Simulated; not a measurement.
Species: Ds. Configuration: [Rn] 5f14 6d8 7s1 7d1 (a chosen configuration; the ground configuration is not known). Method: Dirac Kohn-Sham, PBEsol, spin-unpolarised, spherical densities, finite nucleus; open shells are shared between the two j in proportion to 2j + 1; Fermi nuclear charge, rms radius 6.05 fm (estimated from 0.836 A^(1/3) + 0.57 fm); computed with a radial shooting solver on a logarithmic mesh with Libxc functionals.

X-ray form factor f0, the Fourier transform of the density (f0(0) = 110):

sin(theta)/lambda (1/angstrom)  f0 (electrons)
0.05                                   107.791
0.1                                    104.347
0.15                                    99.646
0.2                                     94.407
0.25                                    89.170
0.3                                     84.192
0.4                                     75.272
0.5                                     67.677
0.6                                     61.227
0.8                                     51.095
1                                       43.735
1.25                                    37.086
1.5                                     32.062
2                                       24.254

The calculation behind this took 0.24 s on one thread (processor not recorded).
